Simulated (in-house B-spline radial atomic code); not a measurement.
# No⁴⁶⁺: [Ne] 3s2 (3p1/2)1 (3p3/2)4 3d10 4s2 4p6 4d10 4f11 (with a hole in an inner shell)

Computed with an all-electron radial atomic-structure program (B-spline basis): Dirac-Hartree-Fock, average of the jj configuration, Fermi nucleus of rms radius 5.89892 fm.

Z_r = [3n² - l(l+1)]/(2<r>); Z_e = n√(-2ε); the last column is Slater's effective charge. Values are occupation-weighted means over j. An effective charge above Z reflects the relativistic contraction of the inner shells.

```tsv
shell	electrons	ε (eV)	<r> (bohr)	Z_r	Z_e	Slater
1s	2	-152510	0.01162	129.12	105.88	101.70
2s	2	-31506	0.04777	125.60	96.24	97.85
2p	6	-26213	0.04582	109.13	87.79	97.85
3s	2	-9691.6	0.1246	108.39	80.07	91.10
3p	5	-8012.3	0.1325	94.36	72.80	91.10
3d	10	-6856	0.1204	87.23	67.34	81.85
4s	2	-3913	0.263	91.24	67.84	75.10
4p	6	-3398.2	0.2813	81.76	63.22	75.10
4d	10	-2875.3	0.2883	72.83	58.15	63.85
4f	11	-2426.7	0.2699	66.69	53.42	53.50
```

The least bound orbital is 4f7/2 at -2417 eV, while the most diffuse is 4p3/2 (<r> = 0.2925 bohr against 0.2717 bohr): energy order and size order differ. The part-filled 3p shell lies below the filled 4d shell in orbital energy.

For the 1s electron the small component carries 16.3 % of the norm, the zero-frequency Breit interaction raises the level by 727.5 eV, self-energy by 541.4 eV, and vacuum polarisation lowers it by 159.3 eV.

The calculation behind this took 0.59 s (wall time) on one thread (processor not recorded).
